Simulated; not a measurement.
Results of a calculation; reference values are marked as such.
All-electron atom: Hs2.75+ in [Rn] 5f14 7s(up 0.5, down 0.5) 6d(up 2.25, down 2) (fractional occupations, a model configuration).

Code: a radial shooting solver on a logarithmic mesh with Libxc functionals. Model: scalar-relativistic Kohn-Sham, LDA (Slater exchange, Perdew-Wang correlation), spin-polarised, spherical densities, finite nucleus; Fermi nuclear charge, rms radius 5.97 fm (estimated from 0.836 A^(1/3) + 0.57 fm).

Energy parts (hartree):
part                        energy
total                  -42503.2476
kinetic                 54563.1052
electron-nucleus      -111673.2635
Hartree                 15222.5202
exchange-correlation     -615.6096

Orbitals (lengths in bohr, moments of r in powers of bohr; <r^-3> diverges for s and p1/2; r(90%) holds 90 % of the orbital's charge):
| orbital | occ. | eigenvalue (hartree) | <1/r> | <r^-3> | <r> | r(90%) |
|---|---|---|---|---|---|---|
| 1s up | 1 | -6395.453 | 170.4 | - | 0.01052 | 0.0199 |
| 1s down | 1 | -6395.453 | 170.4 | - | 0.01052 | 0.0199 |
| 2s up | 1 | -1279.669 | 40.27 | - | 0.04411 | 0.0696 |
| 2s down | 1 | -1279.669 | 40.27 | - | 0.04411 | 0.0696 |
| 2p up | 3 | -986.7903 | 29.84 | 97360 | 0.04359 | 0.0717 |
| 2p down | 3 | -986.7900 | 29.84 | 97360 | 0.04359 | 0.0717 |
| 3s up | 1 | -340.0046 | 14.49 | - | 0.1147 | 0.169 |
| 3s down | 1 | -340.0045 | 14.49 | - | 0.1147 | 0.169 |
| 3p up | 3 | -261.4076 | 11.65 | 25210 | 0.1232 | 0.185 |
| 3p down | 3 | -261.4074 | 11.65 | 25210 | 0.1232 | 0.185 |
| 3d up | 5 | -209.7761 | 10.55 | 2337 | 0.1133 | 0.175 |
| 3d down | 5 | -209.7759 | 10.55 | 2337 | 0.1133 | 0.175 |
| 4s up | 1 | -95.60829 | 6.350 | - | 0.2451 | 0.350 |
| 4s down | 1 | -95.60805 | 6.350 | - | 0.2451 | 0.350 |
| 4p up | 3 | -70.12737 | 5.265 | 7193 | 0.2722 | 0.392 |
| 4p down | 3 | -70.12714 | 5.265 | 7193 | 0.2722 | 0.392 |
| 4d up | 5 | -50.47311 | 4.725 | 625.3 | 0.2809 | 0.413 |
| 4d down | 5 | -50.47285 | 4.725 | 625.3 | 0.2809 | 0.413 |
| 4f up | 7 | -31.64925 | 4.376 | 146.4 | 0.2680 | 0.408 |
| 4f down | 7 | -31.64899 | 4.376 | 146.4 | 0.2680 | 0.408 |
| 5s up | 1 | -24.51140 | 2.995 | - | 0.4871 | 0.685 |
| 5s down | 1 | -24.51088 | 2.995 | - | 0.4871 | 0.685 |
| 5p up | 3 | -16.10124 | 2.481 | 2000 | 0.5599 | 0.793 |
| 5p down | 3 | -16.10074 | 2.481 | 2000 | 0.5599 | 0.793 |
| 5d up | 5 | -9.07798 | 2.106 | 150.6 | 0.6368 | 0.920 |
| 5d down | 5 | -9.07742 | 2.106 | 150.6 | 0.6368 | 0.920 |
| 5f up | 7 | -2.64272 | 1.630 | 23.49 | 0.7999 | 1.22 |
| 5f down | 7 | -2.64148 | 1.631 | 23.50 | 0.7996 | 1.22 |
| 6s up | 1 | -4.91636 | 1.322 | - | 1.023 | 1.44 |
| 6s down | 1 | -4.91390 | 1.323 | - | 1.023 | 1.44 |
| 6p up | 3 | -2.78658 | 1.020 | 362.6 | 1.280 | 1.83 |
| 6p down | 3 | -2.78237 | 1.020 | 363.1 | 1.280 | 1.83 |
| 6d up | 2.25 | -1.16190 | 0.6976 | 15.63 | 1.823 | 2.70 |
| 6d down | 2 | -1.15660 | 0.6974 | 15.63 | 1.824 | 2.70 |
| 7s up | 0.5 | -1.15368 | 0.5295 | - | 2.395 | 3.39 |
| 7s down | 0.5 | -1.14930 | 0.5287 | - | 2.398 | 3.40 |

The highest occupied level is 7s down at -31.274 eV. The density falls to 0.001 e/bohr^3 at r = 3.81 bohr. Spin moment in Bohr magnetons: 0.25. Summed over all electrons, <r^2> = 56.59 bohr^2, which gives a Langevin (diamagnetic) susceptibility term of -44.8 x 10^-6 cm^3/mol. The spin density at the nucleus is -4.431 e/bohr^3 (1s -0.079, 2s -0.424, 3s 0.121, 4s 0.167, 5s -0.011, 6s -7.254, 7s 3.050). The electron density at the nucleus is 2.807e+07 e/bohr^3 (large components only).

Timing: the run behind this needed 0.33 s of wall time on one thread (processor not recorded).
